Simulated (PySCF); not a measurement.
Highest harmonic wavenumber (cm⁻¹) of eight molecules of H, C, N, O, S and their like: PBE-D3(BJ) beside B3LYP-D3(BJ), computed with PySCF for isolated molecules in the bases named; differences from unrounded values. The eight are the first of their class met in an unordered collection, after screening for sound electronic states; none was chosen by its value. Each level has its own optimised geometry.

```tsv
molecule	basis	B3LYP-D3(BJ)	PBE-D3(BJ)	difference
NP, SMILES N#P	def2-TZVPD	1405	1341	-64
C₄H₄OSe, SMILES C=C1[Se]CC1=O	def2-SVP	3247	3188	-59
N-ethenylpropan-2-imine (C5H9N), SMILES C=CN=C(C)C	def2-SVP	3247	3188	-59
C5H8O, SMILES C=CCOC=C	def2-SVP	3269	3212	-56
C4H6O3, SMILES CC1(C=O)OCO1	def2-SVP	3159	3108	-51
C4H10N2, SMILES C(N)C/C=N\C	def2-SVP	3559	3478	-80
C6H6O, SMILES O1C(=CC1)CC#C	def2-SVP	3472	3410	-63
2-ethylidene-1,3-dioxole (C5H6O2), SMILES CC=C1OC=CO1	def2-SVP	3315	3248	-66
```

PBE-D3(BJ) lies below B3LYP-D3(BJ) in 8 and above it in 0 of the eight; the mean signed difference is -62 and the largest -80 cm⁻¹.
